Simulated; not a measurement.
`C[S][Zn][NH2]`, charge 0, multiplicity 1.

Question: Give a relaxed structure at PBE0-D4/def2-TZVP (the Gaussian-basis code of the program). (Estimate.)

Answer: Computed: 
Cartesian coordinates in Å:
```
C -0.274 -2.011 0.372
S -1.383 -0.855 -0.502
Zn -0.293 0.999 -0.408
N 0.706 2.509 -0.274
H -0.771 -2.981 0.362
H -0.117 -1.715 1.407
H 0.685 -2.110 -0.134
H 0.355 3.263 0.298
H 1.093 2.901 -1.120
```
Point group Cs.
This is one stationary point; other conformers may exist.

Wall-clock time of a run on this molecule: PBE0-D4/def2-TZVP vibrational analysis, 2 min. It ran on 4 threads of Arm Neoverse V1. Shared host; development build.
